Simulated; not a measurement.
Reactions of B2H6OSi, SMILES `B[SiH](B)O`.

Isolated molecules relaxed with PBE0-D4/def2-TZVP; ΔE leaves out vibrations. CCSD(T)/CBS adds triple-zeta CCSD(T) − MP2 to the extrapolated MP2 energy (def2 sets, frozen cores). This one scheme is used for every species. DFT in def2-TZVPP. B3LYP here is the variant with VWN-RPA as its local correlation; programs differ in this. One conformer a species, not always the lowest. Close contacts that the SMILES don't draw, and that count in the energies: H···B 1.34 Å in `BB[SiH2]O`.

```json
{"reaction": "`B[SiH](B)O` → `BB[SiH2]O`", "B3LYP-D4 (kJ/mol)": "-38", "B2PLYP (kJ/mol)": "-43", "CCSD/CBS(def2) (kJ/mol)": "-40", "ωB97X-V (kJ/mol)": "-41", "CCSD(T)/CBS(def2) (kJ/mol)": "-53"}
{"reaction": "`B[SiH](B)O` + `[F][Al]1[SiH2][S]1` → `B[SiH](O)F` + `[BH2][Al]1[SiH2][S]1`", "B3LYP-D4 (kJ/mol)": "14", "B2PLYP (kJ/mol)": "13", "CCSD/CBS(def2) (kJ/mol)": "12", "ωB97X-V (kJ/mol)": "13", "CCSD(T)/CBS(def2) (kJ/mol)": "13"}
{"reaction": "`B[SiH](B)O` → `BO[SiH2]B`", "B3LYP-D4 (kJ/mol)": "-163", "B2PLYP (kJ/mol)": "-167", "CCSD/CBS(def2) (kJ/mol)": "-161", "ωB97X-V (kJ/mol)": "-160", "CCSD(T)/CBS(def2) (kJ/mol)": "-160"}
{"reaction": "`B[SiH](B)O` + H–F → `B[SiH](B)F` + H₂O", "B3LYP-D4 (kJ/mol)": "-47", "B2PLYP (kJ/mol)": "-48", "CCSD/CBS(def2) (kJ/mol)": "-47", "ωB97X-V (kJ/mol)": "-48", "CCSD(T)/CBS(def2) (kJ/mol)": "-46"}
{"reaction": "`B[SiH](B)O` + `CO[Si](O)(F)F` → `B[SiH](O)F` + `B[Si](O)(F)OC`", "B3LYP-D4 (kJ/mol)": "13", "B2PLYP (kJ/mol)": "12", "CCSD/CBS(def2) (kJ/mol)": "15", "ωB97X-V (kJ/mol)": "10", "CCSD(T)/CBS(def2) (kJ/mol)": "15"}
{"reaction": "`B[SiH](B)O` + `CC=N` → `BN=CC` + `B[SiH2]O`", "B3LYP-D4 (kJ/mol)": "-151", "B2PLYP (kJ/mol)": "-149", "CCSD/CBS(def2) (kJ/mol)": "-136", "ωB97X-V (kJ/mol)": "-138", "CCSD(T)/CBS(def2) (kJ/mol)": "-137"}
{"reaction": "`B[SiH](B)O` + `O[SiH2][Si](F)(Cl)Cl` → `B[SiH2]B` + `O[SiH](O)[Si](F)(Cl)Cl`", "B3LYP-D4 (kJ/mol)": "-29", "B2PLYP (kJ/mol)": "-28", "CCSD/CBS(def2) (kJ/mol)": "-29", "ωB97X-V (kJ/mol)": "-28", "CCSD(T)/CBS(def2) (kJ/mol)": "-30"}
{"reaction": "`B[SiH](B)O` + `C=C1O[SiH2]1` → `B/C=C1\\O[SiH2]1` + `B[SiH2]O`", "B3LYP-D4 (kJ/mol)": "-64", "B2PLYP (kJ/mol)": "-66", "CCSD/CBS(def2) (kJ/mol)": "-57", "ωB97X-V (kJ/mol)": "-60", "CCSD(T)/CBS(def2) (kJ/mol)": "-59"}
{"reaction": "`B[SiH](B)O` + `C=CS[SiH3]` → `BSC=C` + `B[SiH](O)[SiH3]`", "B3LYP-D4 (kJ/mol)": "-80", "B2PLYP (kJ/mol)": "-79", "CCSD/CBS(def2) (kJ/mol)": "-72", "ωB97X-V (kJ/mol)": "-76", "CCSD(T)/CBS(def2) (kJ/mol)": "-76"}
{"reaction": "`B[SiH](B)O` + `CC(F)[SiH3]` → `BC(C)F` + `B[SiH](O)[SiH3]`", "B3LYP-D4 (kJ/mol)": "-42", "B2PLYP (kJ/mol)": "-41", "CCSD/CBS(def2) (kJ/mol)": "-39", "ωB97X-V (kJ/mol)": "-41", "CCSD(T)/CBS(def2) (kJ/mol)": "-39"}
```

Largest T1 diagnostic: 0.016, for `B/C=C1\O[SiH2]1`.

Wall-clock times of runs on species here (2 to 12 atoms): PBE0-D4/def2-TZVPP single point (24 runs), 0.15 to 19 s each on 2 to 4 threads, plus one NVIDIA H100 GPU for one of the runs; wB97X-V/def2-TZVPP single point (24 runs), 0.4 to 43 s each on 2 to 4 threads, plus one NVIDIA H100 GPU for one of the runs; PBE0-D4/def2-TZVP relaxation (24 runs), 0.76 s to 2.3 min each on 2 to 4 threads, plus one NVIDIA H100 GPU for one of the runs; PBE0-D4/def2-TZVP vibrational analysis (22 runs), 0.8 s to 7 min each on 2 to 4 threads. They ran on various AMD EPYC, Arm Neoverse and Intel Xeon processors (where recorded). Some hosts and some GPUs were shared with other jobs. The program was a development build.
